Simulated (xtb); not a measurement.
xtb input (GFN2-xTB):

```bash
xtb mol.xyz --gfn 2 --ohess tight --chrg 0 --uhf 0
```
mol.xyz:
```
9

C     -1.22033276     0.04348967    -0.02868552
C      0.24640617     0.41038991    -0.03058912
C      1.23954455    -0.48218578     0.05755958
Cl     2.85252027     0.02444791     0.10484348
H     -1.69313177     0.44363335    -0.97798319
H     -1.73601307     0.55273449     0.82388201
H     -1.36358932    -1.00503769     0.06288781
H      0.46074544     1.49605063    -0.14566083
H      1.09607525    -1.50926023     0.15084444
```

Output:

```
           -------------------------------------------------
          |                Calculation Setup                |
           -------------------------------------------------

           -------------------------------------------------
          |                 G F N 2 - x T B                 |
           -------------------------------------------------

        Reference                      10.1021/acs.jctc.8b01176
      * Hamiltonian:
        H0-scaling (s, p, d)           1.850000    2.230000    2.230000
        zeta-weighting                 0.500000
      * Dispersion:
        s8                             2.700000
        a1                             0.520000
        a2                             5.000000
        s9                             5.000000
      * Repulsion:
        kExp                           1.500000    1.000000
        rExp                           1.000000
      * Coulomb:
        alpha                          2.000000
        third order                    shell-resolved
        anisotropic                    true
        a3                             3.000000
        a5                             4.000000
        cn-shift                       1.200000
        cn-exp                         4.000000
        max-rad                        5.000000

          ...................................................
          :                      SETUP                      :
          :.................................................:
          :  # basis functions                  27          :
          :  # atomic orbitals                  26          :
          :  # shells                           14          :
          :  # electrons                        24          :
          :  max. iterations                   250          :
          :  Hamiltonian                  GFN2-xTB          :
          :  restarted?                      false          :
          :  GBSA solvation                  false          :
          :  PC potential                    false          :
          :  electronic temp.          300.0000000     K    :
          :  accuracy                    1.0000000          :
          :  -> integral cutoff          0.2500000E+02      :
          :  -> integral neglect         0.1000000E-07      :
          :  -> SCF convergence          0.1000000E-05 Eh   :
          :  -> wf. convergence          0.1000000E-03 e    :
          :  Broyden damping             0.4000000          :
          :  net charge                          0          :
          :  unpaired electrons                  0          :
          ...................................................

 iter      E             dE          RMSdq      gap      omega  full diag
   1    -13.6180181 -0.136180E+02  0.445E+00    4.94       0.0  T
   2    -13.6408897 -0.228716E-01  0.261E+00    4.53       1.0  T
   3    -13.6373376  0.355213E-02  0.117E+00    4.56       1.0  T
   4    -13.6398678 -0.253019E-02  0.731E-01    4.56       1.0  T
   5    -13.6425706 -0.270277E-02  0.112E-01    4.54       1.0  T
   6    -13.6425831 -0.125074E-04  0.428E-02    4.54       1.0  T
[...]
     2   6 C        3   6 C                                       1.3206902
     3   6 C        4  17 Cl                                      1.7233283 (max)
     1   6 C        5   1 H                                       1.0891578
     1   6 C        6   1 H                                       1.0892330
Molecule has the following symmetry elements: (sigma)
It seems to be the Cs point group
     1   6 C        7   1 H                                       1.0864007
     2   6 C        8   1 H                                       1.0808705
     3   6 C        9   1 H                                       1.0789580 (min)

 * 3 distinct bonds (by element types)

   Z      Z             #   av. dist./Å        max./Å        min./Å
   1 H    6 C           5     1.0849240     1.0892330     1.0789580
   6 C    6 C           1     1.3206902     1.3206902     1.3206902
   6 C   17 Cl          1     1.7233283     1.7233283     1.7233283

           -------------------------------------------------
          |               Frequency Printout                |
           -------------------------------------------------
 projected vibrational frequencies (cm⁻¹)
eigval :       -0.00     0.00     0.00     0.00     0.00     0.00
eigval :      166.57   227.63   246.31   408.67   699.84   786.78
eigval :      976.46   983.65  1035.68  1114.99  1207.82  1264.68
eigval :     1397.47  1470.89  1476.92  1693.08  3005.89  3020.02
eigval :     3050.64  3073.51  3083.57
 reduced masses (amu)
   1: 23.29   2: 26.34   3: 18.42   4: 14.68   5: 19.16   6:  9.72   7:  2.76   8: 11.78
   9: 12.69  10: 18.92  11:  5.66  12: 13.64  13:  1.80  14:  5.12  15:  4.35  16:  8.45
  17:  3.07  18:  2.89  19:  3.29  20:  1.58  21:  1.71  22: 11.43  23:  1.94  24:  1.47
  25:  1.71  26:  1.85  27:  1.84
 IR intensities (km·mol⁻¹)
   1:  0.10   2:  0.72   3:  0.07   4:  0.85   5:  0.01   6:  0.32   7:  0.94   8:  0.05
   9:  0.50  10:  1.01  11:  0.42  12:  3.91  13: 31.37  14: 24.76  15:  0.01  16:  7.60
  17: 32.63  18:  2.63  19:  3.64  20:  6.00  21:  7.88  22:  5.30  23: 17.03  24: 20.52
  25: 14.34  26:  0.04  27: 39.86
 Raman intensities (Ä⁴*amu⁻¹)
   1:  0.00   2:  0.00   3:  0.00   4:  0.00   5:  0.00   6:  0.00   7:  0.00   8:  0.00
   9:  0.00  10:  0.00  11:  0.00  12:  0.00  13:  0.00  14:  0.00  15:  0.00  16:  0.00
  17:  0.00  18:  0.00  19:  0.00  20:  0.00  21:  0.00  22:  0.00  23:  0.00  24:  0.00
  25:  0.00  26:  0.00  27:  0.00
 output can be read by thermo (or use thermo option).
 writing <g98.out> molden fake output.
 recommended (thermochemical) frequency scaling factor: 1.0
           -------------------------------------------------
          |             Thermodynamic Functions             |
           -------------------------------------------------

cs  symmetry found (for desy threshold:  0.10E+00) used in thermo

          ...................................................
          :                      SETUP                      :
          :.................................................:
          :  # frequencies                          21      :
          :  # imaginary freq.                       0      :
          :  linear?                             false      :
          :  only rotor calc.                    false      :
          :  symmetry                               cs      :
          :  rotational number                       1      :
          :  scaling factor                  1.0000000      :
          :  rotor cutoff                   50.0000000 cm⁻¹ :
          :  imag. cutoff                  -20.0000000 cm⁻¹ :
          :.................................................:

    mode    ω/cm⁻¹     T·S(HO)/kcal·mol⁻¹    T·S(FR)/kcal·mol⁻¹   T·S(vib)
   ------------------------------------------------------------------------
       1    166.57    -0.73757 ( 99.19%)    -0.69984 (  0.81%)    -0.73726
       2    227.63    -0.56576 ( 99.77%)    -0.60738 (  0.23%)    -0.56585
       3    246.31    -0.52381 ( 99.83%)    -0.58403 (  0.17%)    -0.52391
   ------------------------------------------------------------------------

   temp. (K)  partition function   enthalpy   heat capacity  entropy
                                   cal/mol     cal/K/mol   cal/K/mol   J/K/mol
 298.15  VIB   4.99                 1447.340     10.477      8.048
         ROT  0.556E+05              888.752      2.981     24.694
         INT  0.277E+06             2336.092     13.457     32.742
Note: The following floating-point exceptions are signalling: IEEE_UNDERFLOW_FLAG IEEE_DENORMAL
normal termination of xtb
         TR   0.648E+27             1481.254      4.968     38.903
         TOT                        3817.3460    18.4256    71.6444   299.7601

       T/K    H(0)-H(T)+PV         H(T)/Eh          T*S/Eh         G(T)/Eh
   ------------------------------------------------------------------------
    298.15    0.608333E-02    0.753193E-01    0.340406E-01    0.412787E-01
   ------------------------------------------------------------------------

         :::::::::::::::::::::::::::::::::::::::::::::::::::::
         ::                  THERMODYNAMIC                  ::
         :::::::::::::::::::::::::::::::::::::::::::::::::::::
         :: total free energy         -13.451787040919 Eh   ::
         ::.................................................::
         :: total energy              -13.493065775708 Eh   ::
         :: zero point energy           0.069235967457 Eh   ::
         :: G(RRHO) w/o ZPVE           -0.027957232668 Eh   ::
         :: G(RRHO) contrib.            0.041278734789 Eh   ::
         :::::::::::::::::::::::::::::::::::::::::::::::::::::

optimized geometry written to: xtbopt.xyz

           -------------------------------------------------
          | TOTAL ENERGY              -13.493065775708 Eh   |
          | TOTAL ENTHALPY            -13.417746480216 Eh   |
          | TOTAL FREE ENERGY         -13.451787040919 Eh   |
          | GRADIENT NORM               0.000185523631 Eh/α |
          | HOMO-LUMO GAP               4.731927958989 eV   |
           -------------------------------------------------

------------------------------------------------------------------------
------------------------------------------------------------------------
 total:
 SCF:
 ANC optimizer:
 analytical hessian:
```
